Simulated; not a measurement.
Results of a calculation; reference values are marked as such.
Species: the rhenium ion Re46+. Configuration: [Ar] 3d10 4s1. Code: a radial shooting solver on a logarithmic mesh with Libxc functionals. Model: Dirac Kohn-Sham, BLYP, spin-unpolarised, spherical densities, finite nucleus; Fermi nuclear charge, rms radius 5.3698 fm.

Normalised radial functions P(r) = r R(r) (large component), r in bohr:

r          3d5/2
0.001745  0.0001
0.002218  0.0002
0.002797  0.0005
0.003556  0.0010
0.004521  0.0019
0.005747  0.0038
0.007306  0.0074
0.009287  0.0144
0.01181   0.0274
0.01501   0.0516
0.01908   0.0951
0.02426   0.1709
0.03059   0.2924
0.03889   0.4907
0.04943   0.7845
0.06284   1.1818
0.07989   1.6541
0.1016    2.1154
0.1291    2.4220
0.1641    2.4206
0.2086    2.0463
0.2652    1.4055
0.3372    0.7435
0.4252    0.2934
0.5406    0.0741
0.6872    0.0110
0.8736    0.0008
1.111     0.0000

3d5/2: eigenvalue -4070.0 eV, 0 radial nodes, <r> = 0.175 bohr, 90 % of the charge inside 0.270 bohr.

Time and hardware: the calculation behind this took 0.08 s on one thread (processor not recorded).
